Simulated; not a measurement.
A set of 12 reactions (hydrogenolysis), with CCSD(T)/CBS values in kJ/mol:

```csv
reaction,ΔE
`CCC#N` + H₂ → `C#N` + `CC`,-25.6
`CC1=N[CH]1[SnH3]` + H₂ → `CC1=NC1` + `[SnH4]`,-39.4
`N=COCF` + H₂ → `COC=N` + H–F,-109.7
`C=C([SiH3])[SiH2][SiH3]` + H₂ → `C=C([SiH3])[SiH3]` + SiH₄,-17.3
`CC[Te]C` + H₂ → `CC[TeH]` + CH₄,-55.9
`CSC(=N)BO` + H₂ → `N=CBO` + CH₃SH,-23.9
`CC[SiH2][SbH2]` + H₂ → `CC[SiH3]` + `[SbH3]`,20.8
`C=[C]([GeH3])C=O` + H₂ → `C=[CH][GeH3]` + `C=O`,-0.5
`[F][Zn][O][SiH3]` + H₂ → `[F][ZnH]` + `O[SiH3]`,26.6
`C[O][Mg][O][SiH3]` + H₂ → `C[O][MgH]` + `O[SiH3]`,139.7
`CO[Si]1(F)CO1` + H₂ → `F[SiH]1CO1` + CH₃OH,89.5
`FC(Cl)C(F)(F)F` + H₂ → `FCC(F)(F)F` + HCl,-90.6
```

Program: an electronic-structure code. Geometries: PBE0-D4/def2-TZVP. ΔE: electronic, gas phase. CCSD(T)/CBS is the MP2 limit (def2-TZVPP, def2-QZVPP) plus CCSD(T) − MP2 in def2-TZVPP, frozen cores. This one scheme is used for every species. DFT in def2-TZVPP. B3LYP here is the variant with VWN-RPA as its local correlation; programs differ in this. Elements past krypton have def2 core potentials. For Ge, Mg, Sb, Sn, Te outer-core shells are correlated without core-valence functions, which leaves a few kJ/mol of doubt a bond. Scalar relativity is left out up to krypton. One conformer a species, not always the lowest.

Task: Give the mean, mean absolute and largest difference (level minus CCSD(T)/CBS, kJ/mol) for: PBE0-D4, B3LYP-D4, ωB97X-V, ωB97M-V, B2PLYP, PBE, PBE0, HF/def2-TZVPP, MP2/def2-TZVPP, SCS-MP2/def2-TZVPP, CCSD/def2-TZVPP, MP2/def2-QZVPP, SCS-MP2/def2-QZVPP, MP2/CBS(def2). (Best estimate.)

Result: The calculation gave: 
| level | mean | mean absolute | largest |
| --- | --- | --- | --- |
| PBE0-D4 | -2.3 | 8.5 | -20.0 |
| B3LYP-D4 | -1.8 | 6.1 | -13.3 |
| ωB97X-V | -3.9 | 7.1 | -15.3 |
| ωB97M-V | -4.4 | 7.0 | -16.3 |
| B2PLYP | -5.9 | 7.0 | -14.1 |
| PBE | -3.5 | 11.2 | -23.8 |
| PBE0 | -7.4 | 9.2 | -22.3 |
| HF/def2-TZVPP | -23.2 | 24.3 | -43.6 |
| MP2/def2-TZVPP | 2.9 | 3.6 | 8.8 |
| SCS-MP2/def2-TZVPP | -2.4 | 3.1 | -10.8 |
| CCSD/def2-TZVPP | -8.6 | 9.0 | -15.9 |
| MP2/def2-QZVPP | 5.2 | 6.0 | 10.5 |
| SCS-MP2/def2-QZVPP | -0.4 | 2.5 | -8.8 |
| MP2/CBS(def2) | 6.4 | 7.5 | 12.0 |

The largest T1 diagnostic in the set is 0.018, for `[F][ZnH]` (customary mark 0.02).

CCSD(T)/CBS is a level of theory with its own doubt, and the functionals carry their triple-zeta basis error, so these figures describe this set and don't rank the functionals.

Wall-clock times of runs on species here (2 to 15 atoms): PBE0-D4/def2-TZVPP single point (36 runs), 0.05 to 3.7 s each on 2 to 4 threads, plus one NVIDIA H100 GPU for one of the runs; CCSD(T)/def2-QZVPP single point (12 runs), 0.15 s to 4.8 min each on 2 to 4 threads, plus one NVIDIA H100 GPU for one of the runs; PBE0-D4/def2-TZVP relaxation (36 runs), 0.15 s to 1.9 min each on 2 to 4 threads, plus one NVIDIA H100 GPU for one of the runs; PBE0-D4/def2-TZVP vibrational analysis (31 runs), 0.15 s to 3.8 min each on 2 to 4 threads. They ran on various AMD EPYC, Arm Neoverse and Intel Xeon processors (where recorded). Some hosts and some GPUs were shared with other jobs. The program was a development build.
